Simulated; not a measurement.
Input (BHLYP/def2-TZVPD):

Input:
```yaml
crystal:
  periodic: [false, false, false]
  atoms:
    - {symbol: B, position_ang: [-0.66503886, 0.05057511, -0.01894431]}
    - {symbol: N, position_ang: [0.70388039, 0.07004987, 0.02414072]}
    - {symbol: H, position_ang: [-1.37605239, -0.96558513, -0.07461875]}
    - {symbol: H, position_ang: [-1.30721419, 1.10293443, -0.00402462]}
    - {symbol: H, position_ang: [1.08129813, -0.88057398, 0.00437982]}
basis:
  gaussian:
    orbitals: def2-TZVPD
hamiltonian:
  xc: {name: BHLYP}
total_charge: -1
output: {forces: true}
```

Output:

```
WARN dft: RAYON_NUM_THREADS=1 ignored (pool sized by the plan → 1); use --threads N
Functional definition: BHLYP
integrals: 0.02 GiB planned
553 factors; their error is unknown
mean field: 0.23 GiB planned
mean field evaluation 1: about -2214.2504 eV, gradient 1.6e1 eV
mean field evaluation 2: about -2214.1442 eV, gradient 2.0e1 eV
mean field evaluation 4: about -2214.9639 eV, gradient 1.0e0 eV
mean field evaluation 8: about -2214.9749 eV, gradient 2.4e-1 eV
mean field evaluation 16: about -2214.9750 eV, gradient 4.6e-5 eV
mean field -2214.97496052 eV, -81.3988284351 hartree, gradient 4.6e-5 eV, S^2 0.000000; 0 other end points of the search recorded, 0 dependent functions left out
the calculation of the forces begins
reference -2214.97511555 eV, -81.3988341325 hartree; 8, 8 occupied and 93, 93 virtual orbitals, 553 factors
Total energy: -2214.97511555 eV, -81.3988341325 hartree
Atom 0 at    -0.665039     0.050575    -0.018944 Å, force     0.295048     0.108632     0.012743 eV/Å
Atom 1 at     0.703880     0.070050     0.024141 Å, force    -0.321233    -0.529577    -0.027486 eV/Å
Atom 2 at    -1.376052    -0.965585    -0.074619 Å, force     0.128789     0.112362     0.007712 eV/Å
Atom 3 at    -1.307214     1.102934    -0.004025 Å, force     0.058209    -0.142271    -0.002904 eV/Å
Atom 4 at     1.081298    -0.880574     0.004380 Å, force    -0.160813     0.450853     0.009936 eV/Å
Dipole moment:     0.001099    -0.286908    -0.009461 e Å
```
